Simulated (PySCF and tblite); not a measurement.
Values are calculated unless marked as measured or tabulated.
C₈H₁₄, numbered as in [CH2:1]=[CH:2][C@@H:3]([CH3:4])[C@H:5]([CH3:6])[CH:7]=[CH2:8].

Search: ETKDG and KDG, MMFF94s, GFN2-xTB, 200 starts; geometries at GFN2-xTB. Weights use PBE0-D3(BJ)/pcSseg-1 energies plus GFN2-xTB zero-point and thermal terms (modes under about 100 cm⁻¹ blended into free rotors). Symmetry numbers and mirror images are counted. Conformers within 2.5 kcal/mol (GFN2-xTB free energy) were kept, 7 at most. Codes: tblite and PySCF.

Torsions listed: C1–C2–C3–C4, C4–C3–C5–C6, C3–C5–C7–C8.

```
conformer               shape  symmetry  E(GFN2) kcal/mol
        1  130°, -170°, -106°        C2              0.00
        2   -96°, -65°, -134°        C1              2.13
        3  -15°, -171°, -121°        C1              1.29
        4     136°, 61°, 120°        C1              1.81
        5    116°, -57°, 111°        C1              1.60
        6   118°, -65°, -120°        C2              0.23
        7    128°, 51°, -107°        C2              1.55
```

Question: Which of these conformers is the most populated at 298.15 K, and with what share?

Answer: Conformer 1, about 44 %. The lead over the next is within the error of the method.

Question: Give the DFT energies and free energies relative to the lowest, and all weights.

Answer: 
```tsv
conformer	shape	E(DFT) kcal/mol	G(298.15 K) kcal/mol	weight %
1	130°, -170°, -106°	0.00	0.00	43.8
2	-96°, -65°, -134°	2.98	2.41	0.7
3	-15°, -171°, -121°	0.59	0.34	24.9
4	136°, 61°, 120°	1.01	0.79	11.6
5	116°, -57°, 111°	1.49	1.26	5.2
6	118°, -65°, -120°	1.18	0.91	9.5
7	128°, 51°, -107°	1.56	1.38	4.3
```

Question: How does its share change from 250 K to 350 K?

Answer: From 51 % to 38 %; the mixing entropy goes from 2.70 to 3.21 cal/(mol K).

The run behind this (22 atoms in its input) needed 3.7 min (wall time) on one thread of Arm Neoverse V2. The host was shared with other jobs.
